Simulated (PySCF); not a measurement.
**`N#CC[C@H]1SC[C@H]1[S-]`, [C₅H₆NS₂]-, charge -1**

Molfile (atoms numbered from 1):
```
C5H6NS2
     RDKit          3D

 14 14  0  0  0  0  0  0  0  0999 V2000
    3.6454   -0.0255    0.6994 N   0  0  0  0  0  0  0  0  0  0  0  0
    2.5253    0.2253    0.6385 C   0  0  0  0  0  0  0  0  0  0  0  0
    1.1359    0.5220    0.5587 C   0  0  0  0  0  0  0  0  0  0  0  0
    0.3304   -0.5844   -0.1175 C   0  0  1  0  0  0  0  0  0  0  0  0
   -0.8194   -1.4528    1.0210 S   0  0  0  0  0  0  0  0  0  0  0  0
   -1.9162   -0.3001    0.1161 C   0  0  0  0  0  0  0  0  0  0  0  0
   -0.8577   -0.0362   -0.9602 C   0  0  1  0  0  0  0  0  0  0  0  0
   -0.7327    1.6476   -1.5051 S   0  0  0  0  0  0  0  0  0  0  0  0
    0.7477    0.7360    1.5583 H   0  0  0  0  0  0  0  0  0  0  0  0
    0.9551    1.4217   -0.0765 H   0  0  0  0  0  0  0  0  0  0  0  0
    0.9821   -1.2833   -0.6464 H   0  0  0  0  0  0  0  0  0  0  0  0
   -2.1215    0.5798    0.7255 H   0  0  0  0  0  0  0  0  0  0  0  0
   -2.8498   -0.7554   -0.2119 H   0  0  0  0  0  0  0  0  0  0  0  0
   -1.0251   -0.6951   -1.8218 H   0  0  0  0  0  0  0  0  0  0  0  0
  1  2  3  0
  2  3  1  0
  3  4  1  0
  4  5  1  0
  5  6  1  0
  6  7  1  0
  7  8  1  0
  7  4  1  0
  3  9  1  0
  3 10  1  0
  4 11  1  6
  6 12  1  0
  6 13  1  0
  7 14  1  6
M  CHG  1   8  -1
M  END
```

Method: TDDFT wB97X-D/aug-cc-pVDZ circular dichroism and optical rotation, one conformer, gas phase (PySCF 2.14.0). Geometry: GFN2-xTB.

The molecule is flexible and this is one conformer; a measurement averages over conformers. For a gas-phase anion, states above the detachment energy (about 3.0 eV, taken as minus the energy of the highest occupied orbital) lie in the continuum and depend on the basis.

Q: What are the CIP labels of the stereocentres?

A: C4 R, C7 R.

Q: Which excitations and rotatory strengths does the calculation give?

A: Rotatory strengths R in 10⁻⁴⁰ esu² cm², velocity form and length form (origin at the centre of mass); f in length form.
| state | E (eV) | λ (nm) | f | R (velocity) | R (length) | main |
| --- | --- | --- | --- | --- | --- | --- |
| 1 | 3.67 | 338 | 0.036 | -11.5 | -11.3 | HOMO→LUMO 0.61, HOMO→LUMO+3 0.21 |
| 2 | 3.84 | 323 | 0.048 | +17.4 | +16.6 | HOMO−1→LUMO 0.64, HOMO−1→LUMO+3 0.19 |
| 3 | 3.99 | 311 | 0.017 | +15.5 | +16.2 | HOMO→LUMO+1 0.40, HOMO→LUMO+2 0.38 |
| 4 | 4.10 | 302 | 0.015 | -17.7 | -18.8 | HOMO→LUMO+1 0.27, HOMO→LUMO 0.16 |
| 5 | 4.14 | 299 | 0.011 | +3.2 | +3.0 | HOMO−1→LUMO+2 0.40, HOMO−1→LUMO+1 0.38 |
| 6 | 4.28 | 289 | 0.014 | +10.2 | +10.2 | HOMO−1→LUMO+1 0.27, HOMO−1→LUMO 0.19 |
| 7 | 4.34 | 286 | 0.009 | -7.3 | -6.6 | HOMO→LUMO+2 0.23, HOMO→LUMO+5 0.19 |
| 8 | 4.48 | 277 | 0.023 | +11.5 | +12.1 | HOMO−1→LUMO+2 0.24, HOMO−1→LUMO+5 0.20 |
| 9 | 4.62 | 269 | 0.005 | 0.0 | +0.7 | HOMO→LUMO+6 0.23, HOMO→LUMO+4 0.16 |
| 10 | 4.70 | 264 | 0.012 | +16.9 | +16.7 | HOMO−2→LUMO+6 0.14, HOMO−1→LUMO+6 0.13 |
| 11 | 4.75 | 261 | 0.005 | +3.4 | +1.1 | HOMO→LUMO+7 0.27, HOMO→LUMO+4 0.26 |
| 12 | 4.76 | 260 | 0.007 | -25.5 | -25.8 | HOMO−1→LUMO+4 0.12, HOMO−2→LUMO+7 0.12 |
| 13 | 4.79 | 259 | 0.005 | +8.8 | +8.7 | HOMO→LUMO+4 0.35, HOMO→LUMO+3 0.30 |
| 14 | 4.91 | 252 | 0.011 | +0.1 | -0.3 | HOMO−1→LUMO+4 0.65, HOMO−1→LUMO+3 0.13 |
| 15 | 4.94 | 251 | 0.043 | -11.3 | -11.5 | HOMO−1→LUMO+7 0.22, HOMO−1→LUMO+6 0.19 |
| 16 | 4.97 | 250 | 0.018 | -14.2 | -14.7 | HOMO→LUMO+5 0.26, HOMO→LUMO+7 0.19 |

For state 14 the two forms differ in sign, so the sign of R isn't settled.

Among the states computed, the strongest CD band (largest |R|) is state 12. The largest dissymmetry factor in size, g = 4R/(D+G), with D and G the electric and magnetic dipole strengths, is -0.025 for state 12 (velocity form, f = 0.007), among bands with |R| over 0.5. The mirror image has the same energies and oscillator strengths and all R with the opposite sign.

Timing: the PySCF run behind this (14 atoms in its input) needed 2.5 min of wall time on one thread of Arm Neoverse V1, with a peak memory of 1.1 GiB. The host was shared with other jobs, which can slow a run.
